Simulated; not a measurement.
Reactions of CH3ClSSi (`CS[Si]Cl`).

Isolated molecules relaxed with PBE0-D4/def2-TZVP; ΔE leaves out vibrations. CBS: MP2 limit from def2 TZ/QZ plus the TZ coupled-cluster correction, frozen cores. Small cases extrapolate CCSD(T) itself. Functionals use def2-TZVPP. No spin–orbit coupling; open shells (•) take unrestricted orbitals. Spin–orbit coupling would lower the free atoms: a little for C, Cl, S, Si. For Br outer-core shells are correlated without core-valence functions, so the limit isn't a true one: a few kJ/mol of doubt a bond, and 10 to 20 or more in all where bonds break to atoms. Scalar relativity is left out up to krypton. Each species was taken in one conformer, which may not be the lowest.

```tsv
reaction	CCSD/CBS(def2) (kcal/mol)	PBE0-D4 (kcal/mol)	HF/CBS(def2) (kcal/mol)	CCSD(T)/CBS(def2) (kcal/mol)
`CS[Si]Cl` + H₂ → `CS[SiH]` + HCl	22.7	24.2	19.1	24.0
`CS[Si]Cl` + H₂S → `CS[Si]S` + HCl	6.3	5.2	7.7	5.9
`CS[Si]Cl` → C• + Cl• + 3 H• + S• + Si•	556.4	572.5	408.7	569.7
`CS[Si]Cl` → `Cl[SiH]1CS1`	-4.6	-4.4	-4.6	-4.4
`CS[Si]Cl` → `[CH2]` (triplet) + `S[Si]Cl`	96.8	100.7	63.8	100.4
`CS[Si]Cl` + NH₃ → `N[Si]Cl` + CH₃SH	-3.9	-0.6	-8.2	-2.2
`CS[Si]Cl` + `O[SiH3]` → `CS[Si]O[SiH3]` + HCl	-3.3	-1.0	-5.2	-2.8
`CS[Si]Cl` + H₂O → `CS[Si]O` + HCl	-1.3	0.6	-3.7	-0.4
`CS[Si]Cl` + HBr → `Cl[Si]Br` + CH₃SH	-6.5	-4.9	-9.8	-5.5
`CS[Si]Cl` + NH₃ → `CS[Si]N` + HCl	5.6	7.0	4.3	6.2
```

Largest T1 diagnostic: 0.016, for `CS[SiH]`.

Extrapolated directly: `CS[Si]Cl` + H₂S → `CS[Si]S` + HCl; `CS[Si]Cl` → C• + Cl• + 3 H• + S• + Si•; `CS[Si]Cl` → `[CH2]` (triplet) + `S[Si]Cl`; `CS[Si]Cl` + NH₃ → `N[Si]Cl` + CH₃SH; `CS[Si]Cl` + H₂O → `CS[Si]O` + HCl.

Wall-clock times of runs on species here (2 to 11 atoms): PBE0-D4/def2-TZVPP single point (19 runs), 0.05 to 3.8 s each; PBE0-D4/def2-TZVP vibrational analysis (17 runs), 0.15 s to 2.1 min each. They ran on 2 to 4 threads of various AMD EPYC, Arm Neoverse and Intel Xeon processors (where recorded). Some hosts were shared with other jobs. The program was a development build.
